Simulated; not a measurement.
Values are calculated unless marked as measured or tabulated.
Species: P XIII. Configuration: [He] 2s1.

Code: a radial shooting solver on a logarithmic mesh with Libxc functionals. Model: scalar-relativistic Kohn-Sham, LDA (Slater exchange, Perdew-Wang correlation), spin-unpolarised, spherical densities, finite nucleus; Fermi nuclear charge, rms radius 3.1889 fm; without spin polarisation the odd electron is poorly described.

Energy parts (eV):
| part | energy |
|---|---|
| total | -6465.804 |
| kinetic | 6496.566 |
| electron-nucleus | -13394.309 |
| Hartree | 682.848 |
| exchange-correlation | -250.910 |

Orbitals (lengths in bohr, moments of r in powers of bohr):
1s: occ. 2; eigenvalue (eV) -2640.021; <r^4> 0.0005144
2s: occ. 1; eigenvalue (eV) -584.5797; <r^4> 0.08168

The highest occupied level is 2s at -584.58 eV. Summed over all electrons, <r^2> = 0.2506 bohr^2, which gives a Langevin (diamagnetic) susceptibility term of -0.198 x 10^-6 cm^3/mol. The electron density at the nucleus is 2344 e/bohr^3 (large components only). For comparison, the ionisation energy in NIST's Atomic Spectra Database is 611.74 eV (theoretical). In exact Kohn-Sham theory the highest level is minus the ionisation energy, but local and semilocal functionals leave it too shallow, through self-interaction and a potential that decays too fast; potentials with the right tail come closer.

Time and hardware: the run behind this took 0.02 s on one thread (processor not recorded).
